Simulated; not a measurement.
Reaction (substitution at a C–C bond): `CCCCC(C)(C)C` + `[SiH3]O[Si]S` → `CS[Si]O[SiH3]` + `CCCCC(C)C`

Calculated with an electronic-structure code (gas phase, PBE0-D4/def2-TZVP geometries, no zero-point term in ΔE). CCSD(T)/CBS adds triple-zeta CCSD(T) − MP2 to the extrapolated MP2 energy (def2 sets, frozen cores). This one scheme is used for every species. DFT in def2-TZVPP. Each species was taken in one conformer, which may not be the lowest.

```
             level  ΔE (kJ/mol)  difference from CCSD(T)/CBS
           PBE0-D4         10.5                         -6.8
          BHLYP-D4         11.6                         -5.7
           ωB97X-V         15.8                         -1.5
           ωB97M-V         17.4                          0.1
          PBE-QIDH         15.1                         -2.2
               PBE          3.7                        -13.6
            revPBE         -1.3                        -18.6
              BLYP         -0.3                        -17.6
              PBE0          7.7                         -9.6
RPA@PBE/def2-TZVPP         21.6                          4.3
     CCSD/def2-SVP         28.1                         10.8
    MP2/def2-TZVPP         21.6                          4.3
CCSD(T)/def2-TZVPP         20.5                          3.2
SCS-MP2/def2-QZVPP         17.0                         -0.3
     MP2/CBS(def2)         18.4                          1.1
    CCSD/CBS(def2)         17.3                          0.0
       CCSD(T)/CBS         17.3                            0
```

Largest T1 diagnostic among the species: 0.015.

The D4 term adds +4.8 kJ/mol with B3LYP and +2.8 kJ/mol with PBE0; it sums over pairs of atoms, weighted by their polarisabilities, and B3LYP, whose exchange is more repulsive, gets the larger term. At CCSD(T), def2-SVP lies +11.1 kJ/mol from the extrapolated value and def2-TZVPP +3.3 kJ/mol.

B3LYP here is the variant with VWN-RPA as its local correlation; programs differ in this.

CCSD(T)/CBS has its own doubt, a few kJ/mol and more with outer-core shells, so smaller differences from it don't rank the levels.

Wall-clock times of runs on species here (8 to 26 atoms): PBE0-D4/def2-TZVPP single point (4 runs), 2.4 to 7.5 s each on 2 to 6 threads, plus one NVIDIA H100 GPU for 2 of the runs; B97M-V/def2-TZVPP single point (4 runs), 3.2 to 8.1 s each on 2 to 6 threads, plus one NVIDIA H100 GPU for 2 of the runs; MP2/def2-QZVPP single point (3 runs), 6 to 20 s each on 3 to 6 threads, plus one NVIDIA H100 GPU for 2 of the runs; PBE0-D4/def2-TZVP vibrational analysis (2 runs), 2.1 to 2.2 min each on 2 to 4 threads. They ran on AMD EPYC 7R13 or Intel Xeon Platinum 8488C (where recorded). Some hosts and some GPUs were shared, so the times are rough. The program was a development build.
